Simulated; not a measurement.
# Strength of the C–Al bond: Al(CH3)(SH)2 → Al(SH)2 + CH3

Species: Al(CH3)(SH)2, singlet; Al(SH)2, doublet; CH3 (methyl radical) `[CH3]`, doublet. 

Shapes, held fixed at every level: PBE0-D4/def2-TZVP. Flexible molecules stand in one conformer, not always the lowest. Programs: an electronic-structure code. Electronic energies: no zero-point or thermal term.

| level | kind | ΔE (kJ/mol) | less CCSD(T)/CBS estimate |
| --- | --- | --- | --- |
| r2SCAN-D4/def2-TZVPP | meta-GGA | +330.4 | -30.3 |
| B3LYP-D4/def2-TZVPP | global hybrid | +339.9 | -20.8 |
| PBE0-D4/def2-TZVPP | global hybrid | +343.8 | -16.9 |
| wB97M-V/def2-TZVPP | range-separated hybrid | +367.5 | +6.8 |
| B2PLYP/def2-TZVPP | double hybrid | +343.2 | -17.5 |
| CCSD/def2-TZVPP | coupled cluster or CI | +343.4 | -17.3 |
| CCSD(T)/CBS estimate | coupled cluster or CI | +360.7 | 0.0 |

The highest level, CCSD(T)/CBS estimate, gives ΔE = +360.7 kJ/mol; the levels span +330.4 to +367.5. The column of differences is taken from that level and isn't an error. No measured value is set beside it here. Open shells run unrestricted unless RO is named. The CBS estimate extrapolates MP2 from def2-TZVPP and def2-QZVPP and adds CCSD(T) − MP2 in the triple-zeta set, cores frozen.

Run times: 20 of the runs behind this (inputs of 4 to 9 atoms) needed 0.35 to 79 s of wall time each (median 4.6 s), on 2 threads of AMD EPYC 7R13 (where recorded), plus one NVIDIA H100 GPU for 2 of the runs. Some hosts and some GPUs were shared with other jobs. The program was a development build.
